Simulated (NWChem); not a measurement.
```csv
,SMILES,formula,geometry optimised at
A,C/C=C\C,C4H8,B3LYP/6-31G* (spherical d)
B,B(OC=C)(O)F,C2H4BFO2,PBE-D3(BJ)/def2-SVP
C,O[SiH2][AsH2],SiAsH5O,PBE0/def2-SVP
D,[SH][Pb][SH],"PbH2S2, singlet",PBE0/def2-SVP
```

Problem. Rank by dipole moment, lowest first, as NWChem gives it at B97-2/def2-SVP; def2 core potentials past Kr. Flexible species stand in one conformer each, which need not be the lowest.

Solution. A (0.24 D), B (1.02 D), C (1.37 D), D (3.33 D)
